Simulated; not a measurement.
The structure below was handed to an optimiser as a first guess. Al(iBu)3, ligands placed rigidly round Al1: trigonal pyramidal.

```xyz
40

Al    -0.0359     0.4571     0.5824
C      1.6764     0.4571    -0.4876
C      2.8774     0.9210     0.3520
C      3.2166    -0.1151     1.4170
C      2.5601     2.2524     1.0190
H      1.5472     1.1761    -1.3129
H      1.9467    -0.4888    -0.9772
H      3.7549     1.0550    -0.2961
H      2.3464    -0.2640     2.0599
H      4.0530     0.2165     2.0310
H      3.4797    -1.0684     0.9637
H      1.6836     2.1280     1.6649
H      2.3301     3.0125     0.2754
H      3.3922     2.6019     1.6282
C     -0.8919     1.9398    -0.4874
C     -2.2772     1.6747    -1.0961
C     -3.3227     1.5222     0.0039
C     -2.2430     0.4141    -1.9517
H     -0.1927     2.1677    -1.3091
H     -0.9501     2.8760     0.0883
H     -2.5665     2.5204    -1.7367
H     -3.0393     0.6973     0.6552
H     -4.3046     1.3161    -0.4188
H     -3.3902     2.4288     0.6009
H     -1.8889    -0.4252    -1.3428
H     -1.5685     0.5358    -2.7976
H     -3.2320     0.1709    -2.3347
C     -0.8925    -1.0265    -0.4881
C     -0.5498    -2.4503    -0.0281
C     -1.1351    -2.7125     1.3537
C      0.9618    -2.6345     0.0045
H     -0.5712    -0.9259    -1.5373
H     -1.9887    -0.9338    -0.5188
H     -0.9745    -3.1820    -0.7303
H     -0.7095    -2.0000     2.0613
H     -0.9088    -3.7219     1.6926
H     -2.2153    -2.5859     1.3440
H      1.4013    -1.8731     0.6573
H      1.3874    -2.5164    -0.9890
H      1.2340    -3.6170     0.3849
```
Charge 0, spin multiplicity 1.

The numbers are results of PBE/def2-SVP, restricted as run, not measurements.

After 33 energy evaluations the energy has fallen by 123.9 kcal/mol and the intended bonds are there, in a shape that is trigonal planar. The end point (C1): minimum.

Final geometry:
Distances (Å): Al1–C2 2.002, Al1–C15 1.999, Al1–C28 2.005, C2–C3 1.546, C2–H6 1.118, C2–H7 1.113, C3–C4 1.536, C3–C5 1.535, C3–H8 1.116, C4–H9 1.115, C4–H10 1.110, C4–H11 1.110, C5–H12 1.111, C5–H13 1.110, C5–H14 1.110, C15–C16 1.544, C15–H19 1.116, C15–H20 1.118, C16–C17 1.535, C16–C18 1.536, C16–H21 1.116, C17–H22 1.111, C17–H23 1.110, C17–H24 1.110, C18–H25 1.112, C18–H26 1.110, C18–H27 1.110, C28–C29 1.549, C28–H32 1.117, C28–H33 1.113, C29–C30 1.536, C29–C31 1.535, C29–H34 1.116, C30–H35 1.115, C30–H36 1.110, C30–H37 1.109, C31–H38 1.111, C31–H39 1.110, C31–H40 1.110; angles (°): C2–Al1–C15 117.6, C2–Al1–C28 117.8, C15–Al1–C28 124.2, Al1–C2–C3 121.4, Al1–C2–H6 105.0, Al1–C2–H7 106.5, C3–C2–H6 108.9, C3–C2–H7 109.3, H6–C2–H7 104.4, C2–C3–C4 111.4, C2–C3–C5 112.7, C2–C3–H8 108.0, C4–C3–C5 110.9, C4–C3–H8 106.8, C5–C3–H8 106.6, C3–C4–H9 110.9, C3–C4–H10 111.9, C3–C4–H11 111.7, H9–C4–H10 107.0, H9–C4–H11 107.4, H10–C4–H11 107.6, C3–C5–H12 111.6, C3–C5–H13 111.4, C3–C5–H14 111.3, H12–C5–H13 107.4, H12–C5–H14 107.4, H13–C5–H14 107.6, Al1–C15–C16 122.8, Al1–C15–H19 104.4, Al1–C15–H20 105.6, C16–C15–H19 109.5, C16–C15–H20 109.4, H19–C15–H20 103.5, C15–C16–C17 112.3, C15–C16–C18 111.6, C15–C16–H21 107.9, C17–C16–C18 111.4, C17–C16–H21 106.6, C18–C16–H21 106.7, C16–C17–H22 111.4 (the first ones only).

Bonds are judged by distance (1.2 times the sum of covalent radii, 1.32 for bridging hydrogen, 1.5 where pieces are held stiffly; atoms across a flat four-ring of two O, N, S or halogen bridges, and doubly bridged s-block atoms, are not joined).
